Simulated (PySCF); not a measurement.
C8H6FO (doublet state).
Numbering: `[F:1][CH2:2][C:3]#[C:4][C@@H:5]1[CH:6]=[C:7][O:8][CH:9]=[CH:10]1` (hydrogens: H11, H12 on C2; H13 on C5; H14 on C6; H15 on C9; H16 on C10)

Computed with UKS B3LYP, pcH-1 on C F H O, non-relativistic, mean-field spin-orbit, GIAO (PySCF 2.14.0). Isolated species at its GFN2-xTB geometry (one conformer only). A GFN2-xTB geometry isn't a minimum of the functional, and hyperfine couplings can be far from their values at a DFT geometry.

Problem. What are Nα, Nβ and the exact ⟨S²⟩?

Solution. 71 electrons with 2S = 1: 36 α and 35 β; S(S+1) = 0.75.

Mulliken spin populations, one withheld:

```json
{"atom": "F1", "bound to": "C2", "population": "+0.0003"}
{"atom": "C2", "bound to": "F1, C3, H11, H12", "population": "-0.0014"}
{"atom": "C3", "bound to": "C2, C4", "population": "+0.0200"}
{"atom": "C4", "bound to": "C3, C5", "population": "-0.0157"}
{"atom": "C5", "bound to": "C4, C6, C10, H13", "population": "+0.0697"}
{"atom": "C6", "bound to": "C5, C7, H14", "population": "-0.0976"}
{"atom": "C7", "bound to": "C6, O8", "population": "?"}
{"atom": "O8", "bound to": "C7, C9", "population": "+0.0284"}
{"atom": "C9", "bound to": "O8, C10, H15", "population": "+0.0323"}
{"atom": "C10", "bound to": "C9, C5, H16", "population": "+0.0090"}
{"atom": "H11", "bound to": "C2", "population": "+0.0005"}
{"atom": "H12", "bound to": "C2", "population": "+0.0009"}
{"atom": "H13", "bound to": "C5", "population": "+0.0080"}
{"atom": "H14", "bound to": "C6", "population": "+0.0139"}
{"atom": "H15", "bound to": "C9", "population": "+0.0010"}
{"atom": "H16", "bound to": "C10", "population": "+0.0042"}
```

Problem. What does C7 hold?

Solution. 1 − (0.0735) gives +0.927, since all populations sum to 2S.

Problem. How is the spin shared among the elements?

Solution. Carbon +0.94, hydrogen +0.03, oxygen +0.03, fluorine 0.00. The positive populations sum to 1.11, the negative ones to -0.11.

Problem. With ⟨S²⟩ = 0.7576, find the sum of squared α–β overlaps and estimate the admixture of higher spin.

Solution. Σ|⟨iα|jβ⟩|² over occupied orbitals = Nβ − [⟨S²⟩ − S(S+1)] = 35 − 0.0076 = 34.9924. If the quartet state (S + 1) were the only admixture, its weight would be 0.0076/(2S + 2) = 0.25 %.

Problem. What Fermi-contact NMR shifts do the couplings of F1, C2, C3, C4, C5, C6, C9 imply at 298 K (Curie law, g = gₑ)?

Solution. δ = a_FC·h·gₑ μB S(S+1)/(3 g_N μN kT), with k/h = 20836.6 MHz/K:

| nuclei | isotope | a_FC (MHz) | g_N | contact shift (ppm) |
| --- | --- | --- | --- | --- |
| F1 | 19F | 1.70 | 5.2577 | +48 |
| C2 | 13C | -0.64 | 1.4048 | -68 |
| C3 | 13C | 1.13 | 1.4048 | +119 |
| C4 | 13C | -8.50 | 1.4048 | -896 |
| C5 | 13C | 35.19 | 1.4048 | +3708 |
| C6 | 13C | 56.07 | 1.4048 | +5908 |
| C9 | 13C | 28.80 | 1.4048 | +3035 |

The sign follows the spin density at the nucleus: positive density means a positive shift.

The spin density at the nucleus, in bohr⁻³, is negative for C4 (-0.0076) and C10 (-0.0041), for instance. A restricted open-shell determinant has no negative spin density anywhere; here it arises because α and β orbitals differ (spin polarisation).

Run time: the PySCF run behind this (16 atoms in its input) took 98 s of wall time on one thread of Arm Neoverse V2, with a peak memory of 1.1 GiB. The host was shared, so the time is rough.
